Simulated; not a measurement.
Task: These are the eigenvalues of the occupied orbitals of an atom or ion with whole-number occupations (eV). Calculated with a radial shooting solver on a logarithmic mesh with Libxc functionals: non-relativistic Kohn-Sham, LB94 model potential, spin-polarised, spherical densities, point nucleus.

| orbital | eigenvalue |
|---|---|
| 1s down | -115154.2 |
| 1s up | -115154.2 |
| 2s down | -20544.92 |
| 2s up | -20544.91 |
| 2p down | -19940.20 |
| 2p up | -19940.18 |
| 3s up | -5561.672 |
| 3s down | -5561.529 |
| 3p up | -5259.656 |
| 3p down | -5259.537 |
| 3d up | -4693.045 |
| 3d down | -4692.982 |
| 4s up | -1713.738 |
| 4s down | -1713.696 |
| 4p up | -1570.449 |
| 4p down | -1570.398 |
| 4d up | -1302.069 |
| 4d down | -1301.990 |
| 4f up | -928.5061 |
| 4f down | -928.3660 |
| 5s up | -635.2706 |
| 5s down | -634.9948 |
| 5p up | -576.0282 |
| 5p down | -575.7199 |
| 5d up | -469.7348 |
| 5d down | -469.3607 |
| 5f up | -337.1667 |
| 6s up | -319.2512 |
| 6s down | -318.5799 |

Which element is it, and in what charge state? The configuration may be excited. Open shells, if any, are filled with parallel spins first.

Result: Z = 98, californium, charge +17: Cf17+ in [Hg] 5f1. The list shows which subshells hold electrons but not how many an open one holds; the 1s level, -4231.8 hartree, gives Z - s = 92.0 by -(Z - s)^2/2, which with screening narrows Z to a few neighbours, and the depths of the outer levels then fix element, charge and occupations together.

Run time: the run behind this needed 0.33 s of wall time on one thread (processor not recorded).
